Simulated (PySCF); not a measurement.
Al(H)2(Cl)(HOMe) (CH6AlClO), SMILES CO.[AlH2][Cl] (of its parts, which are bonded in the computed structure), neutral, multiplicity 1.

Geometry: r2SCAN-D4/def2-SVP. The structure was generated by enumeration; whether it is a known compound was not checked.

The numbers are results of ωB97X/def2-TZVP (PySCF), not measurements.

Computed frontier levels, gap, dipole moment and polarisability:
```
Property                                                                                                        Result
---------------------------------------------------------------------------------------------  -----------------------
highest occupied level                                                                                       -10.01 eV
lowest empty level                                                                                             1.66 eV
orbital gap                                                                                                   11.67 eV
dipole moment                                                                                                   5.99 D
quadrupole, principal values (traceless, Buckingham form, about the centre of nuclear charge)  -8.18, -3.07, 11.25 D·Å
mean static polarisability                                                                        56.4 bohr³ (8.36 Å³)
polarisability, principal values                                                                51.5, 57.7, 60.1 bohr³
```
